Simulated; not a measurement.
Cf IX, configuration [Rn] 5f4.

Calculated with a radial shooting solver on a logarithmic mesh with Libxc functionals: scalar-relativistic Kohn-Sham, PBE, spin-unpolarised, spherical densities, finite nucleus; Fermi nuclear charge, rms radius 5.84 fm (estimated from 0.836 A^(1/3) + 0.57 fm).

Energy parts (Ry):
| part | energy |
|---|---|
| total | -65794.5040 |
| kinetic | 79541.6100 |
| electron-nucleus | -167677.5576 |
| Hartree | 23390.3860 |
| exchange-correlation | -1048.9424 |

Orbitals (lengths in bohr, moments of r in powers of bohr; <r^-3> diverges for s and p1/2):
orbital  occ.  eigenvalue (Ry)       <r^4>   <1/r>  <r^-3>
1s          2        -9967.737   1.389e-07   138.0       -
2s          2        -1918.420  0.00001841   32.58       -
2p          6        -1558.290  0.00001795   26.21   62440
3s          2        -501.4882   0.0006471   11.93       -
3p          6        -402.9516   0.0008121   10.17   15530
3d         10        -325.4842   0.0006330   9.354    1622
4s          2        -139.5984     0.01264   5.231       -
4p          6        -107.4702     0.01813   4.522    4227
4d         10        -77.97068     0.02234   4.082   407.7
4f         14        -47.78627     0.02317   3.745   93.60
5s          2        -39.23442      0.2057   2.419       -
5p          6        -28.90782      0.3382   2.074    1092
5d         10        -18.75135      0.6102   1.762   90.59
6s          2        -12.49221       3.483   1.119       -
6p          6         -9.52565       6.540  0.9361   246.0
5f          4         -9.16120       1.866   1.342   13.60

The highest occupied level is 5f at -124.64 eV. The electron density at the nucleus is 1.149e+07 e/bohr^3 (large components only).

Timing: the run behind this took 0.13 s (wall time) on one thread (processor not recorded).
